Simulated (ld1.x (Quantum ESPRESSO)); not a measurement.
LDA (PZ) RRKJ dataset for sulfur (S), scalar-relativistic all-electron reference.

Input for ld1.x (Quantum ESPRESSO) 7.5:

```
&input
   title='S', zed=16., rel=1, dft='PZ', iswitch=3,
   config='[Ne] 3s2 3p2.5',
   nld=2, rlderiv=1.65, eminld=-4.0, emaxld=5.0, deld=0.02
 /
 &inputp
   pseudotype=2, tm=.false., lloc=-1, rcloc=1.00,
   nlcc=.true., rcore=0.90,
   file_pseudopw='S.UPF', file_wfcaegen='ae.wfc', file_wfcncgen='nc.wfc', file_beta='beta', file_chi='chi'
 /
2
3S  1  0   2.00   0.00  1.35  1.35  0.0
3P  2  1   2.50   0.00  1.50  1.50  0.0
 &test
   configts(1)='3s2 3p2.5'
 /
```

Command:

```bash
ld1.x < S.in > S.out
```

Output (shortened: banner, matrices, multipoles, cross overlaps and the repeated all-electron block are left out):

```
[... start of the log left out ...]
     Exc  =     -47.407119 Ry,     -23.703560 Ha,    -645.006715 eV

     normalization and overlap integrals

     s(1S/1S) =  1.000000  <r> =   0.0972  <r2> =    0.0127  r(max) =   0.0633
     s(2S/2S) =  1.000000  <r> =   0.4807  <r2> =    0.2750  r(max) =   0.3877
     s(2P/2P) =  1.000000  <r> =   0.4429  <r2> =    0.2453  r(max) =   0.3254
     s(3S/3S) =  1.000000  <r> =   1.6063  <r2> =    2.9743  r(max) =   1.3701
     s(3P/3P) =  1.000000  <r> =   1.8245  <r2> =    3.8999  r(max) =   1.5142

     ------------------------ End of All-electron run ------------------------

     --------------------- Generating NC pseudopotential ---------------------

      Generating local potential from pseudized AE potential:
      Matching radius rcloc =   1.0000

      Local pseudo, rcloc= 1.002 Estimated cut-off energy=    23.30 Ry

      Computing core charge for nlcc:

       r > 0.91 : true rho core
       r < 0.91 : rho core = a sin(br)/r    a=   4.88  b=   2.99

      Integrated core pseudo-charge :   1.88

      Wfc   3S  rcut= 1.353  Estimated cut-off energy=       67.24 Ry
     l=   0 Node at 0.23221567
      This function has    1 nodes for 0 < r <    1.353

 %%%%%%%%%%%%%%%%%%%%%%%%%%%%%%%%%%%%%%%%%%%%%%%%%%%%%%%%%%%%%%%%%%%%%%%%%%%%%%
     Error in routine compute_phi (1):
     phi has nodes before r_c
 %%%%%%%%%%%%%%%%%%%%%%%%%%%%%%%%%%%%%%%%%%%%%%%%%%%%%%%%%%%%%%%%%%%%%%%%%%%%%%

     stopping ...
```

The run stopped because the RRKJ expansion in Bessel functions gave a pseudo-wave with a node inside its radius.

The run took about 1.1 s on one core of a shared server CPU.
